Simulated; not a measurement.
Results of a calculation; reference values are marked as such.
Species: I II. Configuration: [Kr] 4d10 5s2 5p4.

Code: a radial shooting solver on a logarithmic mesh with Libxc functionals. Model: Dirac Kohn-Sham, BLYP, spin-unpolarised, spherical densities, finite nucleus; open shells are shared between the two j in proportion to 2j + 1; Fermi nuclear charge, rms radius 4.75 fm.

Energy parts (hartree):
| part | energy |
|---|---|
| total | -7119.05672 |
| kinetic | 7545.68444 |
| electron-nucleus | -17282.88328 |
| Hartree | 2800.11642 |
| exchange-correlation | -181.97430 |

Orbitals (lengths in bohr, moments of r in powers of bohr; r(90%) holds 90 % of the orbital's charge):
orbital     occ.  eigenvalue (hartree)  r(90%)      <r>  small-component weight
1s1/2          2             -1211.717  0.0490  0.02722                3.81e-02
2s1/2          2             -187.4475   0.181   0.1167                8.15e-03
2p1/2          2             -175.9149   0.162  0.09845                8.18e-03
2p3/2          4             -164.9315   0.169   0.1041                7.76e-03
3s1/2          2             -38.10049   0.462   0.3139                2.41e-03
3p1/2          2             -33.32996   0.457   0.3041                2.35e-03
3p3/2          4             -31.26364   0.474   0.3156                2.24e-03
3d3/2          4             -22.85116   0.450   0.2865                2.12e-03
3d5/2          6             -22.41656   0.455   0.2901                2.09e-03
4s1/2          2              -6.96920    1.07   0.7398                6.91e-04
4p1/2          2              -5.30428    1.13   0.7726                6.28e-04
4p3/2          4              -4.90075    1.17   0.8010                5.93e-04
4d3/2          4              -2.22484    1.39   0.9143                4.50e-04
4d5/2          6              -2.16166    1.41   0.9257                4.40e-04
5s1/2          2              -0.95882    2.79    1.919                1.22e-04
5p1/2    1.33333              -0.58698    3.36    2.264                8.73e-05
5p3/2    2.66667              -0.54470    3.51    2.363                8.02e-05

The highest occupied level is 5p3/2 at -14.822 eV. Summed over all electrons, <r^2> = 50.59 bohr^2, which gives a Langevin (diamagnetic) susceptibility term of -40.1 x 10^-6 cm^3/mol.

Time and hardware: the run behind this took 0.14 s on one thread (processor not recorded).
